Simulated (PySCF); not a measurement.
Species: In(OMe)3, C3H9InO3.
Bonds: In1–O2, In1–O7, In1–O12, O2–C3, O7–C8, O12–C13. Hydrogens: H4, H5, H6 on C3; H9, H10, H11 on C8; H14, H15, H16 on C13.

Computed, not measured: PBE0-D3(BJ)/def2-SVP geometry optimisation, gas phase, def2 core potentials past Kr (PySCF 2.14.0).

Question: List the bond lengths, angles and torsions at this level.

Answer: 
| bond | length (pm) |
| --- | --- |
| In1–O2, In1–O7, In1–O12 | 199.0 |
| O2–C3, O7–C8, O12–C13 | 140.0 |
| C3–H4 and 8 like bonds | 110.6 |

Bonds in one row agree within 1 pm and their mean is given. A selection of angles:
| angle | degrees |
| --- | --- |
| O2–In1–O7 | 119.1 |
| O7–In1–O12 | 120.7 |
| In1–O2–C3 | 122.8 |
| O2–C3–H4 | 113.9 |
| O2–C3–H5 | 108.6 |
| H4–C3–H5 | 107.1 |
| O7–C8–H9 | 108.4 |
| In1–O12–C13 | 122.5 |

Dihedral angles: O7–In1–O2–C3 8° (synperiplanar); O2–In1–O7–C8 -178° (antiperiplanar); O2–In1–O12–C13 7° (synperiplanar). The mirror-image conformer, all signs reversed, is as good.

All 3 C–O bonds measure 1.399 to 1.400 Å. In1 (indium bonded to 3 O) is planar (angles 120.7°, 120.1° and 119.1°, sum 359.9°, 0.03 Å off the plane of its three neighbours). All 3 In–O bonds measure 1.989 to 1.990 Å.

Point group: near C3, missed by 0.30 Å at most; the miss may be what the optimiser left on a soft mode. Whether it is a minimum is left open (no frequencies). One conformer, not necessarily the lowest.

Time and hardware: the PBE0-D3(BJ)/def2-SVP geometry optimisation behind this (16 atoms in its input) took 4.9 min on one thread of Intel Xeon at 2.5 GHz, with a peak memory of 0.6 GiB. The host was shared, so the time is rough.
